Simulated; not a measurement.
Reaction (cleavage of the Si–Si bond): `B[SiH](C)[SiH3]` + HBr → `[SiH3]Br` + `B[SiH2]C`

Computed with an electronic-structure code on PBE0-D4/def2-TZVP structures; ΔE is electronic, products minus reactants. CCSD(T)/CBS is the MP2 limit (def2-TZVPP, def2-QZVPP) plus CCSD(T) − MP2 in def2-TZVPP, frozen cores. DFT in def2-TZVPP. For Br outer-core shells are correlated without core-valence functions, which leaves a few kJ/mol of doubt a bond. Scalar relativity is left out up to krypton.

`B[SiH](C)[SiH3]`:

Z-matrix (Å, degrees):
```
Si
C 1 1.882
Si 1 2.360 2 109.4
B 1 1.986 2 116.9 3 -112.8
H 1 1.493 2 110.5 3 115.7
H 2 1.092 1 110.5 3 61.8
H 2 1.092 1 111.2 3 -58.5
H 2 1.092 1 110.7 3 -178.6
H 3 1.489 1 110.9 2 -63.3
H 3 1.490 1 109.6 2 55.8
H 3 1.487 1 111.4 2 175.9
H 4 1.196 1 120.8 2 -161.1
H 4 1.197 1 121.4 2 25.7
```

HBr:

```xyz
2

Br    0.546   -0.252    0.377
H    -0.546    0.252   -0.377
```

`[SiH3]Br`:

```xyz
5

Si   -0.013    0.098    0.130
Br    0.162   -1.232   -1.638
H     1.196   -0.076    0.967
H    -1.227   -0.286    0.886
H    -0.118    1.496   -0.345
```

`B[SiH2]C`:

```xyz
10

B     0.179   -1.382    1.225
Si    0.548    0.319    0.221
C    -0.659    0.741   -1.151
H    -0.773   -2.079    1.026
H     0.937   -1.733    2.084
H     1.935    0.235   -0.333
H     0.567    1.421    1.233
H    -1.673    0.839   -0.756
H    -0.391    1.682   -1.637
H    -0.670   -0.043   -1.912
```

```csv
level,ΔE (kcal/mol)
PBE-D4,-14.6
r2SCAN0-D4,-18.9
CAM-B3LYP-D4,-19.6
BLYP,-18.7
RPA@PBE/def2-TZVPP,-18.5
HF/def2-SVP,-23.9
MP2/def2-QZVPP,-21.4
SCS-MP2/def2-QZVPP,-22.2
```

Task: What does CCSD(T)/CBS give? (An estimate is asked.)

Result: the program gave: -19.8 kcal/mol. The listed levels differ from it by 5.2, 0.9, 0.2, 1.1, 1.3, -4.1, -1.6, -2.4 kcal/mol.

Largest T1 diagnostic among the species: 0.013.

From r2SCAN to r2SCAN0 (25 % exact exchange), in def2-TZVPP and without D4, ΔE moves by −1.3 kcal/mol. The D4 term adds +1.7 kcal/mol with B3LYP and +1.0 kcal/mol with PBE0; it sums over pairs of atoms, weighted by their polarisabilities, and B3LYP, whose exchange is more repulsive, gets the larger term.

B3LYP here is the variant with VWN-RPA as its local correlation; programs differ in this.

CCSD(T)/CBS has its own doubt, a few kJ/mol and more with outer-core shells, so smaller differences from it don't rank the levels.

Wall-clock times of runs on species here (2 to 13 atoms): CCSD(T)/def2-SVP single point (4 runs), 0.45 to 3.6 s each; PBE-D4/def2-TZVPP single point (4 runs), 0.55 to 2.7 s each; B3LYP-D4/def2-TZVPP single point (4 runs), 0.55 to 5.5 s each; PBE0-D4/def2-TZVP relaxation (4 runs), 2.5 to 26 s each; CCSD(T)/def2-TZVPP single point (4 runs), 0.89 s to 1.9 min each; PBE0-D4/def2-TZVP vibrational analysis (4 runs), 3.5 s to 2.6 min each. They ran on 2 to 4 threads of various AMD EPYC and Arm Neoverse processors. The hosts were shared, so the times are rough. The program was a development build.
